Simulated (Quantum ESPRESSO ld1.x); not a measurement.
Fm81+, 19 electrons, occupied as [Ar] 3d1. All-electron calculation, Dirac Kohn-Sham, PBEsol, spin-unpolarised, spherical densities, point nucleus; open shells are shared between the two j in proportion to 2j + 1. Program: ld1.x of Quantum ESPRESSO 7.5.

Radial electron density D(r) = 4 pi r^2 rho(r):

```
   r/bohr * D(r) (the largest magnitude, 181, reaches the edge; | marks zero)
0.0008578 |        *
0.0009518 |          *
 0.001065 |           *
 0.001181 |             *
 0.001321 |               *
 0.001466 |                *
  0.00164 |                   *
  0.00182 |                     *
 0.002019 |                       *
 0.002258 |                          *
 0.002506 |                            *
 0.002803 |                               *
  0.00311 |                                  *
 0.003451 |                                    *
  0.00386 |                                       *
 0.004283 |                                          *
  0.00479 |                                            *
 0.005315 |                                              *
 0.005898 |                                               *
 0.006597 |                                                *
  0.00732 |                                                *
 0.008187 |                                                *
 0.009085 |                                               *
  0.01016 |                                              *
  0.01127 |                                             *
  0.01251 |                                           *
  0.01399 |                                          *
  0.01553 |                                         *
  0.01737 |                                         *
  0.01927 |                                          *
  0.02138 |                                            *
  0.02392 |                                               *
  0.02654 |                                                  *
  0.02968 |                                                    *
  0.03294 |                                                      *
  0.03684 |                                                      *
  0.04088 |                                                    *
  0.04536 |                                               *
  0.05073 |                                         *
  0.05629 |                                   *
  0.06297 |                             *
  0.06987 |                         *
  0.07752 |                        *
  0.08671 |                        *
  0.09621 |                         *
   0.1076 |                           *
   0.1194 |                          *
   0.1325 |                       *
   0.1482 |                   *
   0.1644 |             *
   0.1839 |        *
   0.2041 |    *
   0.2283 | *
   0.2533 |*
   0.2811 *
   0.3144 *
   0.3488 *
   0.3902 *
   0.4329 *
```

D(r) has 3 maxima, at r = 0.00738, 0.0346, 0.110 bohr, and minima at 0.0163, 0.0800 bohr, inside which lie 2.15, 10.69 electrons.

The calculation behind this took 0.63 s (wall time) on one thread (processor not recorded).
